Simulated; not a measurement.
`F/C=C(\[SiH3])CF` + `N#CO` → `N#COCF` + `F/C=C/[SiH3]`  (substitution at a C–C bond)

Program: an electronic-structure code. Geometries: PBE0-D4/def2-TZVP. ΔE: electronic, gas phase. CCSD(T)/CBS adds triple-zeta CCSD(T) − MP2 to the extrapolated MP2 energy (def2 sets, frozen cores). This one scheme is used for every species. Double bonds are as drawn, so ΔE can hold a change between cis and trans. DFT in def2-TZVPP. One conformer a species, not always the lowest.

| level | ΔE (kcal/mol) | difference from CCSD(T)/CBS |
| --- | --- | --- |
| PBE-D4 | 5.2 | -0.1 |
| ωB97X-V | 4.5 | -0.8 |
| ωB97M-V | 5.1 | -0.2 |
| B2PLYP | 3.8 | -1.5 |
| PBE0 | 4.8 | -0.5 |
| MP2/def2-TZVPP | 5.3 | 0.0 |
| SCS-MP2/def2-TZVPP | 4.2 | -1.1 |
| CCSD(T)/def2-TZVPP | 4.6 | -0.7 |
| MP2/def2-QZVPP | 5.6 | 0.3 |
| MP2/CBS(def2) | 6.0 | 0.7 |
| CCSD(T)/CBS | 5.3 | 0 |

Largest T1 diagnostic among the species: 0.014.

In def2-TZVPP, CCSD(T) changes the Hartree–Fock value by +3.2 kcal/mol (the triples alone add +0.1 kcal/mol) and MP2 changes it by +3.9 kcal/mol. The D4 term adds +1.3 kcal/mol with B3LYP and +0.7 kcal/mol with PBE0; it sums over pairs of atoms, weighted by their polarisabilities, and B3LYP, whose exchange is more repulsive, gets the larger term.

B3LYP here is the variant with VWN-RPA as its local correlation; programs differ in this.

CCSD(T)/CBS has its own doubt, a few kJ/mol and more with outer-core shells, so smaller differences from it don't rank the levels.

Wall times of runs on species here (4 to 12 atoms): PBE-D4/def2-TZVPP single point (4 runs), 1.7 to 3.2 s each on 2 to 4 threads; wB97X-V/def2-TZVPP single point (4 runs), 4.5 to 10 s each on 2 to 4 threads; PBE0-D4/def2-TZVP relaxation (4 runs), 18 to 33 s each on 2 to 4 threads; PBE0-D4/def2-TZVP vibrational analysis (2 runs), 22 s to 2.1 min each on 2 threads. They ran on AMD EPYC 7R13 or Arm Neoverse V1. The hosts were shared with other jobs. The program was a development build.
